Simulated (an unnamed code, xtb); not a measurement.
Two isomers of CH9FOSi3

Structure X is `CO[Si@@H](F)[SiH2][SiH3]`, a singlet and structure Y is `CO[Si](F)([SiH3])[SiH3]`, a singlet. Both are isolated molecules in the gas phase, relaxed with B3LYP-D3(BJ)/def2-SVP, each in the lowest conformer that the search found.

Task: Which of the two would you expect CCSD(T)/def2-SVP + ΔMP2/def2-TZVPP electronic energies to favour?

Result: Structure X; the calculation gives E(Y) − E(X) = +3.8 kcal/mol.

The same difference at several levels:

```csv
level,geometry,E(Y) − E(X) (kcal/mol),departure from the last row (kcal/mol),"job, with rough time for the two"
B3LYP-D3(BJ)/def2-SVP,B3LYP-D3(BJ)/def2-SVP,+3.5,−0.3,"optimisation, 2.6 min"
HF/def2-SVP,B3LYP-D3(BJ)/def2-SVP,+4.7,+0.9,part of the CCSD(T) run
MP2/def2-SVP,B3LYP-D3(BJ)/def2-SVP,+5.2,+1.4,part of the CCSD(T) run
CCSD(T)/def2-SVP,B3LYP-D3(BJ)/def2-SVP,+4.7,+0.9,single point
CCSD(T)/def2-SVP + ΔMP2/def2-TZVPP,B3LYP-D3(BJ)/def2-SVP,+3.8,,"single point, 71 s"
```

As drawn, both hold the same kinds of bond in the same numbers.

The levels shown agree on the order. The largest departure from CCSD(T)/def2-SVP + ΔMP2/def2-TZVPP is that of MP2/def2-SVP, 1.4 kcal/mol. Levels run at GFN2-xTB geometries aren't shown. The last row adds to CCSD(T) the change of the MP2 difference between the two basis sets, here −0.9 kcal/mol.

With thermal terms from frequencies at re-optimised GFN2-xTB minima (ideal gas, soft modes damped towards free rotors, one conformer each, 298.15 K, 1 atm): the zero-point term adds −0.5 kcal/mol; ΔH is +3.7 and ΔG +3.1 kcal/mol.

The correlated steps freeze 18 core orbitals. Mirror images aren't counted in ΔG. Run with the unnamed code, xtb 6.7.1; the last row on 2 threads of Intel(R) Xeon(R) Platinum 8488C (Sapphire Rapids) on a shared host.

Wall times with 15 atoms in the input: unnamed code (10 runs), 0.28 s to 1.7 min each. They ran on 2 threads of Intel Xeon Platinum 8488C (Sapphire Rapids). The machines were shared, so the times are rough. The unnamed code was a development build.
